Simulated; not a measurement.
Harmonic frequencies (cm⁻¹) at PBE0-D4/def2-TZVP from the program: 82, 103, 186, 243, 310, 350, 413, 526, 573, 705, 887, 963, 1078, 1109, 1132, 1171, 1177, 1246, 1275, 1349, 1360, 1394, 1436, 1461, 1496, 3015, 3081, 3100, 3145, 3852.

Each molecule was computed in one conformer, which needn't be the lowest.

(1) Which molecule is it?
A. `OC(CF)C(F)F`
B. `CC(O)CF`
C. `CCOC(F)(F)F`
D. `F/C(=C/C(F)F)C(F)F`

Results:

(1) A.

Wall times of runs on species here: PBE0-D4/def2-TZVP vibrational analysis (4 runs), 97 s to 2.7 min each. They ran on 2 to 8 threads of various AMD EPYC, Arm Neoverse and Intel Xeon processors (where recorded), plus one NVIDIA H100 GPU for 2 of the runs. Some shared hosts and GPUs; development build.
